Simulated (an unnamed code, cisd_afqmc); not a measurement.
System: CH₄Ge, charge 0, singlet. This is methylgermylene, whose ground state is a singlet, as in other simple germylenes. CH4Ge (SMILES [CH3][GeH]).
B3LYP-D3(BJ)/def2-TZVP minimum from the unnamed code:
```xyz
6

Ge    -0.2613    -0.2039     0.3149
H     -1.2925    -0.5703    -0.8597
C      0.9983     0.7308    -0.9376
H      1.8740     1.1306    -0.4287
H      0.4701     1.5442    -1.4451
H      1.3185     0.0342    -1.7188
```

Total energies in cc-pVDZ, 12 correlated electrons, 15 frozen orbitals. Radicals and triplets start from unrestricted determinants; spin-orbit coupling is neglected. Correlated methods leave the cores frozen (noble-gas shells, and filled d and f shells in the p block). No relativity. AFQMC is phaseless with a CISD trial state; ± is one standard error, without the phaseless bias. Outlying blocks are dropped, and bars are widened where a walk drifts. Over all cases where full CI ran beside it in this data, AFQMC minus full CI had a median of +0.1 mEh and passed +0.4 mEh in a tenth of the cases. The restricted determinant of CH4Ge ([CH3][GeH], singlet) is unstable towards broken spin symmetry in at least one set run.

```tsv
method	program	energy (Eh)	minus CCSDTQ (mEh)
HF	unnamed code	-2115.48804	273.99
MP2	unnamed code	-2115.71628	45.74
CCSD	unnamed code	-2115.75386	8.16
CCSD(T)	unnamed code	-2115.76081	1.21
CCSDT(Q)	unnamed code	-2115.76202	0.00
CCSDTQ	unnamed code	-2115.76202	0.00
AFQMC/CISD	cisd_afqmc	-2115.7623 ± 0.0003	-0.3 ± 0.3
```

Rough core times of the unnamed code's runs on a shared machine: CCSD(T) under 20 s, CCSDT(Q) under 20 s, CCSDTQ 20 min.
